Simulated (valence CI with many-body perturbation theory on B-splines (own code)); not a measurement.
The numbers below are computed, except where a source is named.
Ac⁴⁷⁺: magnetic and hyperfine properties of the levels

Method: relativistic CI+MBPT: six valence electrons over a frozen Dirac-Fock core [Kr], a basis of 7 s, 7 p, 8 d, 6 f, 4 g, 1 h functions for each j, with the one-electron correlation potential Σ1, the two-electron term Σ2, the three-electron term Σ3, Breit, model QED; selected CI, second order for the rest, scaled by the run's own slope (own B-spline code, finite nucleus).

The last digits are not significant, and no measured levels were compared; by estimate large intervals hold to a few tenths of a per cent, small ones and those within an open d or f shell to about a per cent. Among the levels kept, up to 700 cm⁻¹ of a level comes from second order outside the variational space, and about a tenth of that is noise between levels of different J, which matters for small intervals. The list stops below the first excitations out of the core. Only levels of the ground parity were solved; by the run's estimate the other parity begins above the list, which can be wrong where configurations are misplaced.

A/g_I is the dipole constant over the nuclear g factor μ/I (μ in nuclear magnetons, uniformly magnetised nucleus), B/Q the quadrupole constant per barn. Both hold the static response of the core; the bare values leave it out. Large factors of s and p1/2 electrons are usually good to 5 to 10 %; those of open d and f shells near neutrality can be off by tens of per cent, and small factors of p3/2, d and f electrons come from cancelling terms and can be off by a factor of two or in sign, in half-filled shells by more. B is blank for J = 1/2, where it vanishes, and for nearly pure S terms. Energies count from the lowest level. Levels with J = 0 are left out.

Levels are named by their leading jj configuration (3d3/2^4 stands for four electrons in 3d with j = 3/2), which in mixed levels can hold well under half, so a name can repeat and another be missing. Letters in brackets count levels of one name in rising energy.

| Level | E (cm⁻¹) | g | A/g_I (MHz) | A/g_I bare | B/Q (MHz/b) | B/Q bare |
| --- | --- | --- | --- | --- | --- | --- |
| (4d3/2^4 4d5/2^2) J=4 | 0 | 1.229 | 19500 | 20300 | 37100 | 35700 |
| (4d3/2^4 4d5/2^2) J=2 | 30016 | 1.247 | 19100 | 20100 | -23300 | -22300 |
| (4d3/2^3 4d5/2^3) J=3 [a] | 350920 | 1.331 | 11100 | 12400 | -897 | -990 |
| (4d3/2^3 4d5/2^3) J=4 [a] | 355800 | 1.186 | 20500 | 21100 | 35000 | 33900 |
| (4d3/2^3 4d5/2^3) J=1 [a] | 370410 | 1.244 | 20800 | 21800 | -13400 | -12800 |
| (4d3/2^3 4d5/2^3) J=5 | 389960 | 1.130 | 25600 | 26000 | 20100 | 19500 |
| (4d3/2^3 4d5/2^3) J=6 | 392760 | 1.101 | 29000 | 29200 | -39900 | -38800 |
| (4d3/2^3 4d5/2^3) J=2 [a] | 415490 | 0.997 | 35500 | 35200 | -27100 | -26000 |
| (4d3/2^3 4d5/2^3) J=3 [b] | 422600 | 1.066 | 31400 | 31400 | 4920 | 4520 |
| (4d3/2^3 4d5/2^3) J=1 [b] | 475350 | 1.255 | 11000 | 11900 | 27900 | 26900 |
| (4d3/2^3 4d5/2^3) J=4 [b] | 479210 | 1.052 | 32600 | 32600 | -34400 | -33400 |
| (4d3/2^3 4d5/2^3) J=2 [b] | 480940 | 1.121 | 26700 | 27000 | 52800 | 51000 |
| (4d3/2^3 4d5/2^3) J=3 [c] | 484140 | 1.060 | 32300 | 32300 | -44800 | -43200 |
| (4d3/2^2 4d5/2^4) J=2 [a] | 725550 | 1.431 | 969 | 2760 | -11900 | -11500 |
| (4d3/2^2 4d5/2^4) J=4 [a] | 752030 | 1.105 | 27200 | 27400 | 9550 | 9470 |
| (4d3/2^2 4d5/2^4) J=3 [a] | 761090 | 1.203 | 18900 | 19600 | -13000 | -12500 |
| (4d3/2^2 4d5/2^4) J=5 | 770910 | 1.090 | 29700 | 29900 | -27200 | -26100 |
| (4d3/2^2 4d5/2^4) J=6 | 786790 | 1.052 | 32300 | 32300 | -37900 | -36400 |
| (4d3/2^2 4d5/2^4) J=3 [b] | 795190 | 0.985 | 37000 | 36700 | -540 | -501 |
| (4d3/2^2 4d5/2^4) J=1 | 798950 | 0.982 | 37800 | 37400 | -12200 | -11800 |
| (4d3/2^2 4d5/2^4) J=4 [b] | 812950 | 1.043 | 33900 | 33800 | 956 | 792 |
| (4d3/2^2 4d5/2^4) J=2 [b] | 815960 | 1.050 | 32800 | 32800 | -26100 | -25300 |
| (4d3/2^2 4d5/2^4) J=2 [c] | 862950 | 0.901 | 43900 | 43200 | 2510 | 2510 |
| (4d3/2^2 4d5/2^4) J=4 [c] | 881800 | 1.156 | 23200 | 23600 | -43600 | -42100 |
| (4d3/2^2 4d5/2^4) J=2 [d] | 946390 | 1.030 | 33500 | 33400 | 40400 | 39000 |
| (4d3/2 4d5/2^5) J=1 | 1129700 | 1.495 | -6610 | -4530 | -7980 | -7650 |
| (4d3/2 4d5/2^5) J=4 | 1182000 | 1.033 | 33900 | 33700 | -8610 | -7940 |
| (4d3/2 4d5/2^5) J=2 | 1201600 | 1.172 | 22800 | 23400 | -47000 | -45500 |
| (4d3/2 4d5/2^5) J=3 | 1210200 | 1.066 | 30900 | 30900 | -40600 | -39200 |

**Question.** Take the isotope of mass number 227, with I = 3/2, μ = 1.1 μN and Q = 1.74 b. What is the hyperfine structure of (4d3/2^3 4d5/2^3) J=2 [a]?

**Answer.** From the table A = 26100 MHz, B = -47100 MHz. Shifts from the centre of gravity in MHz: F = 1/2: -159000, F = 3/2: -78300, F = 5/2: 16400, F = 7/2: 66500.

The run behind this took 20 min (wall time) on one thread of Intel Xeon at 2.3 GHz. The host was shared with other jobs, which can slow a run.
